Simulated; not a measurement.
Harmonic frequencies (cm⁻¹) at PBE0-D4/def2-TZVP from the program: 25, 31, 78, 225, 392, 412, 541, 564, 598, 612, 737, 1160, 1484, 1889, 1906.

Each molecule was computed in one conformer, which needn't be the lowest.

Task: Which molecule is it?
A. `C#CC(=O)[SiH3]`
B. `[OH][Ge]([F])([F])[SH]`
C. `FB(Cl)[O][InH2]`
D. `N=C(N)BF`

Result: C.

Wall-clock times of runs on species here: PBE0-D4/def2-TZVP vibrational analysis (4 runs), 66 s to 3 min each. They ran on 2 to 4 threads of various AMD EPYC, Arm Neoverse and Intel Xeon processors. Shared hosts; development build.
